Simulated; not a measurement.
Reactions of `[SiH3]P[SiH3]`.

Computed with an electronic-structure code on PBE0-D4/def2-TZVP structures; ΔE is electronic, products minus reactants. CBS: MP2 limit from def2 TZ/QZ plus the TZ coupled-cluster correction, frozen cores. This one scheme is used for every species, atoms too. No spin–orbit coupling; open shells (•) take unrestricted orbitals. Spin–orbit coupling would lower the free atoms: a little for Si. For Br outer-core shells are correlated without core-valence functions, so the limit isn't a true one: a few kJ/mol of doubt a bond, and 10 to 20 or more in all where bonds break to atoms. Scalar relativity is left out up to krypton. One conformer a species, not always the lowest.

Question: Order these by ΔE at CCSD(T)/CBS, lowest first. (Estimate.)
A. `[SiH3]P[SiH3]` → 7 H• + P• + 2 Si•
B. `[SiH3]P[SiH3]` + `[SiH3]SS` → `[SiH3]SS[SiH3]` + `[SiH3]P`
C. `[SiH3]P[SiH3]` + H₂O → `OP[SiH3]` + SiH₄
D. `[SiH3]P[SiH3]` + `CO[SiH](O)Br` → `CO[SiH](Br)O[SiH3]` + `[SiH3]P`
E. `[SiH3]P[SiH3]` + `CCO` → `CCO[SiH3]` + `[SiH3]P`
F. `[SiH3]P[SiH3]` + `O[SiH3]` → `O[SiH2]P[SiH3]` + SiH₄

Answer: D (-75.4 kJ/mol), E (-59.4 kJ/mol), B (-32.6 kJ/mol), F (-5.5 kJ/mol), C (+61.8 kJ/mol), A (+2825.8 kJ/mol).

Largest T1 diagnostic: 0.013, for `OP[SiH3]`.

Wall-clock times of runs on species here: PBE0-D4/def2-TZVP vibrational analysis (9 runs), 0.8 s to 3 min each. They ran on 2 to 4 threads of Arm Neoverse V1 or Intel Xeon at 2.6 GHz (where recorded). Some shared hosts; development build.
